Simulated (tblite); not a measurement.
C5H7OS (doublet state).
Geometry (GFN2-xTB, Å), atoms numbered from 1 in this order:
```
atom  x, y, z in Å
C1     1.814   -0.604   -0.115
C2     0.807    0.483    0.250
S3    -0.027    0.125    1.833
C4    -1.491   -0.336    1.070
C5    -1.628    0.150   -0.321
C6    -0.272    0.576   -0.824
O7    -0.028    0.937   -1.943
H8     2.616   -0.638    0.619
H9     1.324   -1.574   -0.145
H10    2.236   -0.391   -1.095
H11    1.318    1.445    0.346
H12   -2.327   -0.572    1.696
H13   -2.302    1.016   -0.405
H14   -2.039   -0.616   -0.989
```

Level: GFN2-xTB in tblite, geometry and Hessian alike; calculated harmonic values, unscaled, isolated species. Errors from tens to a few hundred cm⁻¹ against measured bands are possible. One conformer, not necessarily the lowest. Open shells enter through the occupations alone, without spin polarisation, and single modes of such species can be off by tens of per cent.

Harmonic wavenumbers (cm⁻¹): 33.5, 122.4, 206.8, 225.5, 297.1, 398.3, 440.3, 467.1, 543.0, 595.5, 727.2, 801.6, 837.7, 863.9, 992.3, 1024.1, 1035.7, 1063.8, 1083.2, 1132.1, 1177.2, 1221.1, 1232.2, 1251.6, 1396.0, 1402.9, 1477.3, 1484.4, 1779.5, 2836.5, 2925.5, 2955.6, 3032.7, 3037.6, 3043.4, 3160.3.

A = 3192, B = 2284, C = 1507 MHz; mass 115.022 u (most abundant isotopes); point group C1, symmetry number 1; spin multiplicity 2.

Problem. What is the zero-point energy?

Solution. ½Σν̃ = 23152 cm⁻¹ = 66.20 kcal/mol.

Problem. Give the ideal-gas entropy at 298.15 K and 1 bar in the rigid-rotor, harmonic-oscillator model (classical rotation).

Solution. Translation 40.16, rotation 27.77, vibration 19.14, spin (R ln 2) 1.38: S = 88.5 cal/(mol K).

Problem. And Cp and H(298.15 K) − H(0)?

Solution. Cp = 29.23 cal/(mol K), of which vibrations give 21.28 (their classical limit is 36 R = 71.5); H(298.15 K) − H(0) = 5.40 kcal/mol without the zero-point energy, 3.03 from vibrations.

Problem. Which modes carry the vibrational entropy at 298.15 K?

Solution. 33.5 cm⁻¹: 5.61; 122.4 cm⁻¹: 3.06; 206.8 cm⁻¹: 2.07; 225.5 cm⁻¹: 1.91; 297.1 cm⁻¹: 1.43; 398.3 cm⁻¹: 0.97 cal/(mol K); the other 30 give 4.08 together.

Problem. How do the functions run with temperature in this model?

Solution. 
```
T (K)  S (cal/(mol K))  Cp (cal/(mol K))  H − H(0) (kcal/mol)  G − H(0) (kcal/mol)  ln q(vib)
  100             66.2              14.4                 1.10                -5.52       1.26
  200             78.4              21.7                 2.90               -12.78       2.87
  300             88.6              29.4                 5.45               -21.14       4.55
  500            107.0              42.9                12.75               -40.74       8.05
  800            130.2              55.5                27.70               -76.44      13.25
 1000            143.2              60.9                39.37              -103.80      16.51
```

q(vib) and H(0) count from the zero-point level.

Problem. What must be added to the electronic energy to get the Gibbs energy at 298.15 K and 1 bar?

Solution. ZPE + [H(298.15 K) − H(0)] − T·S = 66.20 + 5.40 − 26.37 = 45.23 kcal/mol.

Hindered rotation and anharmonicity are outside this model. Other conformers, if any are populated, would add a mixing term that is left out. The structure is chiral; the term R ln 2 for an equal mix with its mirror image is left out.

Cost: the GFN2-xTB harmonic vibrations run behind this (14 atoms in its input) took 0.34 s on one thread of Arm Neoverse V2. The host was shared with other jobs.
